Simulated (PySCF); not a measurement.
C2H9AlO3, singlet, geometry from GFN2-xTB (such geometries of metal compounds can be far from the true shape), atoms displaced at random by about 0.03 Å a coordinate. Base run: B3LYP/STO-3G, gradient (PySCF).

Input for PySCF:
```python
from pyscf import gto, scf, dft

mol = gto.Mole()
mol.atom = '''
    Al   -0.26249560   -0.88710607    0.46308671
    H     0.64927842   -2.00652433    0.15379118
    O    -0.18337730   -0.25099019    2.08579484
    H     0.02218089   -0.04557907    2.93259461
    O    -1.70783169   -0.89267026   -0.27644793
    H    -2.63165648   -1.08899440   -0.70468084
    C     1.67851957    0.34365760   -1.43478429
    O     0.60298982    0.46583073   -0.54469179
    C     0.07715898    1.79767268   -0.50546917
    H     2.50340907    1.03444900   -1.07927347
    H     1.94470027   -0.68443117   -1.36380512
    H     1.43736975    0.65957673   -2.46039926
    H    -0.26209858    2.10792350   -1.52683606
    H     0.86331564    2.49257357   -0.14966141
    H    -0.74935931    1.84055472    0.14842711
'''
mol.basis = 'sto-3g'
mol.verbose = 4
mol.build()

mf = dft.RKS(mol)
mf.xc = 'b3lyp'
mf.kernel()
g = mf.nuc_grad_method()
grad = g.kernel()
```

The coordinate followed is z of atom 13.

Each row names what was changed in the base input (with any setting that the change needs).

```json
[
 {"change": "base", "dE/dx (Eh/bohr)": "-0.006352", "net force (Eh/bohr)": "0.000239"},
 {"change": "finite difference step (bohr) = 0.01; conv_tol = 1e-11", "dE/dx (Eh/bohr)": "-0.006341", "net force (Eh/bohr)": "-"},
 {"change": "conv_tol = 1e-11", "dE/dx (Eh/bohr)": "-0.006352", "net force (Eh/bohr)": "0.000239"},
 {"change": "finite difference step (bohr) = 1e-3; conv_tol = 1e-11", "dE/dx (Eh/bohr)": "-0.006353", "net force (Eh/bohr)": "-"},
 {"change": "grids.level = 0; grid_response = on", "dE/dx (Eh/bohr)": "-0.005759", "net force (Eh/bohr)": "0.000000"},
 {"change": "grids.level = 5; grid_response = off", "dE/dx (Eh/bohr)": "-0.006352", "net force (Eh/bohr)": "0.000019"},
 {"change": "finite difference step (bohr) = 1e-4; conv_tol = 1e-11", "dE/dx (Eh/bohr)": "-0.006353", "net force (Eh/bohr)": "-"},
 {"change": "density fitting = on", "dE/dx (Eh/bohr)": "-0.006348", "net force (Eh/bohr)": "0.000239"},
 {"change": "grids.level = 0; grid_response = off", "dE/dx (Eh/bohr)": "-0.006220", "net force (Eh/bohr)": "0.005166"},
 {"change": "grids.level = 5; grid_response = on", "dE/dx (Eh/bohr)": "-0.006352", "net force (Eh/bohr)": "0.000000"},
 {"change": "grids.level = 1; grid_response = off", "dE/dx (Eh/bohr)": "-0.006347", "net force (Eh/bohr)": "0.000478"},
 {"change": "conv_tol = 1e-6", "dE/dx (Eh/bohr)": "-0.006357", "net force (Eh/bohr)": "0.000239"}
]
```

The net force is zero for an exact gradient.
